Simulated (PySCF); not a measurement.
# Core-level binding energies of Cu(THT)Cl

Species: Cu(THT)Cl, C4H8ClCuS (singlet state).
Geometry (PBE0-D3(BJ)/def2-SVP, Å), atoms numbered from 1 in this order:
```xyz
15
C4H8ClCuS angstrom
Cu    -1.4078   -0.6979   -2.0455
S     -1.4517   -0.7496    0.1544
C     -0.9633    1.0141    0.4564
C      0.5175    0.9977    0.8317
C      1.1610   -0.2079    0.1569
C      0.2469   -1.3831    0.4521
H     -1.6062    1.4169    1.2507
H     -1.1558    1.5739   -0.4681
H      0.9980    1.9431    0.5385
H      0.6204    0.9044    1.9249
H      1.2183   -0.0535   -0.9341
H      2.1816   -0.3938    0.5260
H      0.4088   -2.2553   -0.1953
H      0.3097   -1.7029    1.5035
Cl    -1.1100   -0.4821   -4.1080
```

Computed, not measured: delta-SCF UKS SCAN, pcX-2 on the ionised atom (unc-x2c-TZVPall on a metal), pcseg-1 elsewhere, spin-free X2C (PySCF 2.14.0). Vertical ΔSCF values, vacuum level as zero.

Task: What binding energy does each computed site have?

Result: 
```tsv
atom(s)	bonded to	level	binding energy (eV)	2p1/2 (eV)	above the level's lowest (eV)	count
Cl15	Cu	Cl 1s	2826.13	–	0.00	1
S2	2 C and Cu	S 1s	2478.28	–	0.00	1
Cu1	Cl and S	Cu 2p3/2	937.96	958.61	0.00	1
C3/C6	S, C and 2 H	C 1s	291.83	–	+0.18	2
C4/C5	2 C and 2 H	C 1s	291.65	–	0.00	2
Cl15	Cu	Cl 2p3/2	203.52	205.17	0.00	1
```

The 2 C 1s values lie within 0.18 eV of each other; Gaussian lines of 0.5 eV full width would blend them into one maximum.

Task: Express the binding energy of S 1s of S2 in atomic units and per mole.

Result: 2478.28 eV = 91.0751 Eh = 239118 kJ/mol.

Task: What is the longest wavelength that can ionise S 1s of S2 vertically?

Result: λ = hc/E = 12398.42 eV Å / 2478.28 eV = 5.003 Å.

Topologically equivalent atoms share the value of their first member; where this conformer doesn't relate them by symmetry, their own values could differ. Not every level is listed. 2p3/2 and 2p1/2 are the ΔSCF energy of one spin-free 2p hole plus the eigenvalues of a spin–orbit and ligand-field matrix of the shell. 2p1/2 minus 2p3/2 (ligand field included): Cu 20.66 eV, Cl 1.65 eV. Satellites of the metal's 2p lines aren't described. Geometry: PBE0-D3(BJ)/def2-SVP; no solvent, vibrations or thermal averaging. Metal 2p energies of this one-determinant scheme are less reliable than its 1s energies.

The run took 3.6 min of wall time on one thread of an Intel Xeon at 2.50 GHz, no GPU, shared host with 64 logical CPUs at a one-minute load of 62, and the process peaked at 0.83 GiB of memory.
